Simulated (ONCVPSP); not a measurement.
**Plane-wave convergence, ONCV potential for Ba**

- Element: barium
- Generator: ONCVPSP 4.0.1
- Type: optimised norm-conserving Vanderbilt (ONCV)
- Functional: LDA (Perdew-Wang 92)
- Relativity: scalar-relativistic
- Frozen core: [Xe]
- Valence charge: 2
- Reference configuration: 6s2
- Partial waves: 6s: rc 3.95 bohr, ncon 4, nbas 6, qcut 1.5 1/bohr, 1 projector; p scattering state at 0.09 Ha: rc 3.65 bohr, ncon 4, nbas 7, qcut 1.8 1/bohr, 2 projectors, debl 1.1 Ha; d scattering state at 0.12 Ha: rc 3.65 bohr, ncon 4, nbas 7, qcut 2.5 1/bohr, 2 projectors, debl 0.4 Ha
- Local potential: polynomial inside 2.70 bohr (lpopt 2, dvloc0 0 Ha)
- Core correction: Teter function, fcfact 5.25, rcfact 1.5

In the p channel the program set the typed energies aside and used 0.050, 1.150 Ha. In the d channel the program set the typed energies aside and used -0.078, 0.322 Ha.

**Question.** For each optimised wave give the share of its norm inside rc, the residual kinetic energy above qcut (Ha) and the cutoffs (Ha) for errors of 10, 1, 0.1 and 0.01 mHa per electron.

**Answer.**

```
         wave  norm inside rc  residual KE  10 mHa  1 mHa  0.1 mHa  0.01 mHa
           6s           0.348      1.8e-03     0.6    1.5      3.3       4.2
p projector 1           0.250      7.0e-03     0.8    9.0     11.6      17.0
p projector 2           0.207      1.8e-01    12.9   16.0     20.6      32.7
d projector 1           0.612      4.2e-03     2.7    6.0     12.1      14.5
d projector 2           0.263      1.1e-02     3.2    4.4      8.8      14.2
```

The occupied waves need 1.5 Ha and 3.3 Ha for 1 and 0.1 mHa. The cutoffs count occupied waves only; projector 2 of the p channel, the hardest unoccupied one, needs 16 Ha at the loose tolerance. Note: no bound ghost flagged; GHOST(+) flagged for p at 35.1 eV, p at 241.0 eV, p at 508.6 eV. 3 of 4 tests not solved or not reliable.

The ONCVPSP run behind this took 3.4 s on one thread (processor not recorded).
